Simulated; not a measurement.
Ga(AsMe3)H3 (C3H12AsGa). Total charge 0; triplet. Geometry r2SCAN-D4/def2-SVP, that of the neutral singlet.

Cartesian coordinates in Å:
```
Ga -0.450 -2.280 1.136
As -0.006 -0.045 0.025
C 0.414 1.446 1.204
C 1.474 0.016 -1.237
C -1.464 0.687 -1.037
H 0.587 2.367 0.628
H 1.314 1.199 1.786
H -0.422 1.596 1.902
H 2.401 -0.264 -0.716
H 1.291 -0.714 -2.038
H 1.582 1.022 -1.670
H -1.717 -0.025 -1.835
H -2.345 0.817 -0.393
H -1.182 1.655 -1.479
H -1.697 -1.871 2.012
H 0.934 -2.461 1.870
H -0.714 -3.145 -0.156
```

At PBE0-D4/def2-TZVP a singlet of charge 0 lies 6.21 eV below the triplet at the same geometry.

(1) Estimate the α-spin orbital energies around the gap (eV) with PBE-D4/def2-TZVP, r2SCAN-D4/def2-TZVP, PBE0-D4/def2-TZVP.

Answers

(1) 
```json
{"orbital": "HOMO−5", "PBE-D4/def2-TZVP": "-8.66", "r2SCAN-D4/def2-TZVP": "-8.94", "PBE0-D4/def2-TZVP": "-9.98"}
{"orbital": "HOMO−4", "PBE-D4/def2-TZVP": "-8.59", "r2SCAN-D4/def2-TZVP": "-8.92", "PBE0-D4/def2-TZVP": "-9.96"}
{"orbital": "HOMO−3", "PBE-D4/def2-TZVP": "-7.48", "r2SCAN-D4/def2-TZVP": "-7.87", "PBE0-D4/def2-TZVP": "-8.76"}
{"orbital": "HOMO−2", "PBE-D4/def2-TZVP": "-6.94", "r2SCAN-D4/def2-TZVP": "-7.20", "PBE0-D4/def2-TZVP": "-8.12"}
{"orbital": "HOMO−1", "PBE-D4/def2-TZVP": "-6.89", "r2SCAN-D4/def2-TZVP": "-7.19", "PBE0-D4/def2-TZVP": "-8.12"}
{"orbital": "HOMO", "PBE-D4/def2-TZVP": "-0.80", "r2SCAN-D4/def2-TZVP": "-0.88", "PBE0-D4/def2-TZVP": "-1.53"}
{"orbital": "LUMO", "PBE-D4/def2-TZVP": "-0.69", "r2SCAN-D4/def2-TZVP": "-0.50", "PBE0-D4/def2-TZVP": "0.12"}
{"orbital": "LUMO+1", "PBE-D4/def2-TZVP": "-0.59", "r2SCAN-D4/def2-TZVP": "-0.21", "PBE0-D4/def2-TZVP": "0.23"}
{"orbital": "LUMO+2", "PBE-D4/def2-TZVP": "-0.24", "r2SCAN-D4/def2-TZVP": "0.31", "PBE0-D4/def2-TZVP": "0.54"}
{"orbital": "LUMO+3", "PBE-D4/def2-TZVP": "0.80", "r2SCAN-D4/def2-TZVP": "1.29", "PBE0-D4/def2-TZVP": "1.72"}
{"orbital": "LUMO+4", "PBE-D4/def2-TZVP": "1.06", "r2SCAN-D4/def2-TZVP": "1.50", "PBE0-D4/def2-TZVP": "2.05"}
{"orbital": "LUMO+5", "PBE-D4/def2-TZVP": "1.43", "r2SCAN-D4/def2-TZVP": "1.86", "PBE0-D4/def2-TZVP": "2.20"}
{"orbital": "β HOMO", "PBE-D4/def2-TZVP": "-6.64", "r2SCAN-D4/def2-TZVP": "-6.86", "PBE0-D4/def2-TZVP": "-7.71"}
{"orbital": "β LUMO", "PBE-D4/def2-TZVP": "-6.45", "r2SCAN-D4/def2-TZVP": "-6.22", "PBE0-D4/def2-TZVP": "-5.64"}
```

Wall-clock times with 17 atoms in the input: PBE-D4/def2-TZVP single point, 29 s; r2SCAN-D4/def2-TZVP single point, 51 s; PBE0-D4/def2-TZVP single point, 60 s. They ran on 2 threads of AMD EPYC 7R13. Launch command: `dft run in.yaml --threads 2 --pin off --events-out ev --progress --plain --max-ram 32768MiB --backend cpu`. This isn't a like-for-like benchmark. The hosts were shared, so the times are rough. The program was a development build.
